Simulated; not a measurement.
The numbers below are computed, except where a source is named.
Species: Fr31+. Configuration: [Kr] 4d10 4f9.75 5p0.25 (fractional occupations, a model configuration).

Level of theory: scalar-relativistic Kohn-Sham, PW91, spin-polarised, spherical densities, finite nucleus; open shells are filled with parallel spins first (spin-orbit coupling, left out, can overturn this in heavy ions); Fermi nuclear charge, rms radius 5.6951 fm (a radial shooting solver on a logarithmic mesh with Libxc functionals).

Energy parts (eV):
part                       energy
total                  -647004.86
kinetic                 745934.79
electron-nucleus      -1567759.32
Hartree                 185436.73
exchange-correlation    -10617.06

Orbitals (lengths in bohr, moments of r in powers of bohr; <r^-3> diverges for s and p1/2; r(90%) holds 90 % of the orbital's charge):
orbital	occ.	eigenvalue (eV)	<r>	r(90%)	<r^-3>	<r^2>
1s up	1	-102336.5	0.01480	0.0273	-	0.0003056
1s down	1	-102336.5	0.01480	0.0273	-	0.0003056
2s up	1	-19548.32	0.06221	0.0969	-	0.004598
2s down	1	-19548.07	0.06221	0.0969	-	0.004598
2p up	3	-16690.02	0.05717	0.0934	37620	0.004003
2p down	3	-16689.78	0.05717	0.0934	37620	0.004002
3s up	1	-5569.896	0.1602	0.235	-	0.02937
3s down	1	-5564.646	0.1601	0.235	-	0.02934
3p up	3	-4762.953	0.1631	0.244	8967	0.03085
3p down	3	-4757.498	0.1630	0.244	8984	0.03081
3d up	5	-4002.876	0.1479	0.229	1045	0.02557
3d down	5	-3998.659	0.1478	0.229	1047	0.02552
4s up	1	-2049.389	0.3423	0.488	-	0.1320
4s down	1	-2041.583	0.3426	0.488	-	0.1322
4p up	3	-1776.511	0.3630	0.522	2454	0.1492
4p down	3	-1769.145	0.3634	0.522	2445	0.1495
4d up	5	-1484.682	0.3715	0.546	266.2	0.1581
4d down	5	-1477.389	0.3720	0.546	264.9	0.1585
4f up	7	-1176.285	0.3581	0.545	61.33	0.1477
4f down	2.75	-1168.087	0.3591	0.547	61.11	0.1485
5s up	0	-1018.588	0.6450	0.897	-	0.4633
5s down	0	-1014.748	0.6464	0.899	-	0.4651
5p up	0.25	-913.5261	0.6893	0.962	836.3	0.5306
5p down	0	-910.1431	0.6903	0.962	830.2	0.5319
5d up	0	-794.2121	0.7322	1.03	90.73	0.6028
5d down	0	-790.9588	0.7325	1.03	90.32	0.6029
5f up	0	-671.1672	0.7687	1.10	20.61	0.6709
5f down	0	-667.6291	0.7681	1.10	20.67	0.6698
6p up	0	-566.3031	1.102	1.52	410.5	1.355

The highest occupied level is 5p up at -913.53 eV. The configuration is held as typed, so some empty levels lie below it. The spin density at the nucleus is -53.64 e/bohr^3 (1s -2.05, 2s -10.17, 3s -97.42, 4s 55.99). The electron density at the nucleus is 4.453e+06 e/bohr^3 (large components only).

The calculation behind this needed 0.23 s of wall time on one thread (processor not recorded).
